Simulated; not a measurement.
Reaction (cleavage of the P–Si bond): `C#C[SiH2]P` + `N[SiH2]F` → `F[SiH2]NP` + `C#C[SiH3]`

Isolated molecules relaxed with PBE0-D4/def2-TZVP; ΔE leaves out vibrations. CBS: MP2 limit from def2 TZ/QZ plus the TZ coupled-cluster correction, frozen cores. Functionals use def2-TZVPP. HSE06 is defined as in plane-wave codes. Each species was taken in one conformer, which may not be the lowest.

`C#C[SiH2]P`:

Cartesian coordinates in Å:
```
C -2.423 0.768 0.024
C -1.231 0.650 0.167
Si 0.568 0.425 0.355
P 1.040 -1.738 -0.064
H -3.476 0.876 -0.099
H 0.953 0.724 1.758
H 1.261 1.374 -0.552
H 0.869 -1.585 -1.466
H 2.440 -1.493 -0.123
```

`N[SiH2]F`:

Cartesian coordinates in Å:
```
N 0.996 -0.049 -0.320
Si -0.603 -0.080 0.241
F -1.440 1.259 -0.048
H 1.223 -0.182 -1.291
H 1.723 0.446 0.169
H -0.577 -0.229 1.712
H -1.322 -1.165 -0.463
```

`F[SiH2]NP`:

```xyz
9

F    -0.873   -1.046    1.690
Si   -0.106    0.248    1.145
N    -0.418    0.537   -0.508
P     0.197   -0.322   -1.862
H    -0.599    1.406    1.925
H     1.335   -0.029    1.322
H    -1.142    1.192   -0.758
H     1.579   -0.320   -1.528
H     0.027   -1.667   -1.426
```

`C#C[SiH3]`:

```xyz
7

C     0.064   -1.142    1.593
C     0.025   -0.440    0.613
Si   -0.035    0.622   -0.868
H     0.098   -1.762    2.459
H     0.938    1.732   -0.715
H     0.313   -0.184   -2.063
H    -1.402    1.175   -1.020
```

(1) Is it downhill or uphill in electronic energy at CCSD(T)/CBS, and by how much? (An estimate is asked.)

(2) What do these levels give: BLYP-D4, r2SCAN-D4, B97M-V, r2SCAN0-D4, HSE06-D4, BHLYP-D4, PBE, BLYP, PBE0, MP2/def2-TZVPP, HF/def2-QZVPP, MP2/def2-QZVPP? (An estimate is asked.)

Largest T1 diagnostic among the species: 0.014.

## Answers

(1) Computed: Uphill: ΔE = +44.5 kJ/mol.

(2) The program gave: BLYP-D4 42.0, r2SCAN-D4 50.5, B97M-V 51.9, r2SCAN0-D4 48.9, HSE06-D4 51.9, BHLYP-D4 36.8, PBE 54.6, BLYP 43.3, PBE0 52.0, MP2/def2-TZVPP 43.6, HF/def2-QZVPP 26.1, MP2/def2-QZVPP 44.2 kJ/mol.

From BLYP to BHLYP (50 % exact exchange), in def2-TZVPP and without D4, ΔE moves by −6.6 kJ/mol. At CCSD(T), def2-SVP lies −5.2 kJ/mol from the extrapolated value and def2-TZVPP −1.9 kJ/mol.

Wall-clock times of runs on species here (7 to 9 atoms): HSE06-D4/def2-TZVPP single point (2 runs), 1 to 2 s each; BLYP-D4/def2-TZVPP single point (4 runs), 0.7 to 3 s each; PBE0-D4/def2-TZVPP single point (4 runs), 0.85 to 4.2 s each; B97M-V/def2-TZVPP single point (4 runs), 2.4 to 15 s each; PBE0-D4/def2-TZVP relaxation (4 runs), 4.9 to 33 s each; PBE0-D4/def2-TZVP vibrational analysis (4 runs), 29 s to 2.7 min each. They ran on 2 threads of Arm Neoverse V1 (where recorded). Some hosts were shared with other jobs. The program was a development build.
